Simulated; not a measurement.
C$_{2}$H$_{10}$Al$_{2}$O$_{2}$, singlet, at a GFN2-xTB geometry (such geometries of metal compounds can be far from the true shape); MP2/STO-3G.

Here is a job for the program.
Input:
```yaml
crystal:
  periodic: [false, false, false]
  atoms:
    - {symbol: Al, position_ang: [1.35190151, -0.25392784, -0.03063847]}
    - {symbol: Al, position_ang: [-1.35190151, 0.25392784, 0.03063847]}
    - {symbol: O, position_ang: [0.22572182, 1.19536812, 0.05275813]}
    - {symbol: C, position_ang: [0.48928968, 2.57965935, 0.20967542]}
    - {symbol: H, position_ang: [1.43332411, 2.71371721, 0.74141478]}
    - {symbol: H, position_ang: [0.55802806, 3.06333856, -0.76596406]}
    - {symbol: H, position_ang: [-0.31761012, 3.04259541, 0.78109662]}
    - {symbol: H, position_ang: [2.08651786, -0.40790565, 1.31800846]}
    - {symbol: H, position_ang: [2.03257327, -0.36578378, -1.41136041]}
    - {symbol: O, position_ang: [-0.22572182, -1.19536812, -0.05275813]}
    - {symbol: C, position_ang: [-0.48928968, -2.57965935, -0.20967542]}
    - {symbol: H, position_ang: [-1.43332411, -2.71371721, -0.74141478]}
    - {symbol: H, position_ang: [0.31761012, -3.04259541, -0.78109662]}
    - {symbol: H, position_ang: [-0.55802806, -3.06333856, 0.76596406]}
    - {symbol: H, position_ang: [-2.03257327, 0.36578378, 1.41136041]}
    - {symbol: H, position_ang: [-2.08651786, 0.40790565, -1.31800846]}
basis:
  gaussian:
    orbitals: STO-3G
magnetization: {spin_polarized: false}
correlation: {method: mp2}
```

It wrote (shortened):

```
Functional definition: HF
623 factors; integrals over basis functions are off by at most 3.7e-5 eV
mean field evaluation 1: about -19223.5995 eV, gradient 2.7e1 eV
mean field evaluation 2: about -19223.8256 eV, gradient 2.7e1 eV
mean field evaluation 4: about -19226.5262 eV, gradient 1.8e0 eV
mean field evaluation 8: about -19226.5388 eV, gradient 2.2e-4 eV
mean field -19226.53875038 eV, -706.5622668603 hartree, gradient 2.1e-6 eV, S^2 0.000000; 0 other end points of the search recorded, 0 dependent functions left out
14 core orbitals not correlated
reference -19226.53875038 eV, -706.5622668603 hartree; 18, 18 occupied and 16, 16 virtual orbitals, 623 factors
second order -6.44924680 eV of doubles, -0.00000000 eV of singles
Total energy: -19232.98799718 eV, -706.7992723088 hartree
```
